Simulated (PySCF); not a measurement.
C₆H₁₃BO.
SMILES with atom numbers: `[CH3:1][O:2][C@H:3]1[CH2:4][BH:5][CH2:6][CH2:7][CH2:8]1` (hydrogens: H9, H10, H11 on C1; H12 on C3; H13, H14 on C4; H15 on B5; H16, H17 on C6; H18, H19 on C7; H20, H21 on C8)

Computed, not measured: PySCF 2.14.0, PBE0-D3(BJ)/def2-SVP geometry optimisation, gas phase.

Problem. Give the optimised bond lengths and angles.

Solution. 
| bond | length (bohr) | order |
| --- | --- | --- |
| C1–O2 | 2.630 | single |
| O2–C3 | 2.662 | single |
| C3–C4 | 2.885 | single |
| C4–B5 | 2.958 | single |
| B5–C6 | 2.952 | single |
| C6–C7 | 2.890 | single |
| C7–C8 | 2.880 | single |
| C3–C8 | 2.874 | single |
| C1–H9 | 2.096 | single |
| C1–H10, C1–H11 | 2.085 | single |
| C3–H12 | 2.104 | single |
| C4–H13 | 2.083 | single |
| C4–H14 | 2.105 | single |
| B5–H15 | 2.295 | single |
| C6–H16 | 2.085 | single |
| C6–H17 | 2.104 | single |
| C7–H18 | 2.083 | single |
| C7–H19 | 2.088 | single |
| C8–H20 | 2.080 | single |
| C8–H21 | 2.088 | single |

Bonds in one row agree within 0.02 bohr and their mean is given. Orders are formal, as drawn. A selection of angles:
| angle | degrees |
| --- | --- |
| C1–O2–C3 | 115.2 |
| O2–C3–C4 | 113.1 |
| O2–C3–C8 | 106.9 |
| C4–C3–C8 | 111.9 |
| C3–C4–B5 | 115.7 |
| C4–B5–C6 | 120.0 |
| B5–C6–C7 | 115.1 |
| C6–C7–C8 | 112.3 |
| C3–C8–C7 | 112.5 |

Dihedral angles: C1–O2–C3–C4 69° (synclinal); O2–C3–C4–B5 158° (antiperiplanar); C3–C4–B5–C6 -18° (synperiplanar); C4–B5–C6–C7 18° (synperiplanar); B5–C6–C7–C8 -38° (synclinal); C6–C7–C8–C3 60° (synclinal); O2–C3–C8–C7 176° (antiperiplanar).

Of the pairs four or more bonds apart, C4···H11 is among the closest relative to their van der Waals radii: 2.79 Å, 96 % of the sum of Bondi's values. The 6-membered ring C3–C4–B5–C6–C7–C8 has internal angles of 111.9° to 120.0°; it is puckered, 0.20 Å rms from its mean plane, widest ring torsion 60°. O2 (ether oxygen) is bent (angle 115.2°). B5 (three-coordinate boron) is planar (angles 120.2°, 120.0° and 119.5°, sum 359.7°, 0.05 Å off the plane of its three neighbours).

Point group: C1 (no symmetry element, even within 0.4 Å). Stationary, but not proved a minimum. One conformer, not necessarily the lowest.

Time and hardware: the PBE0-D3(BJ)/def2-SVP geometry optimisation behind this (21 atoms in its input) took 1.7 min of wall time on one thread of Intel Xeon 6975P-C, with a peak memory of 0.81 GiB. The host was shared with other jobs.
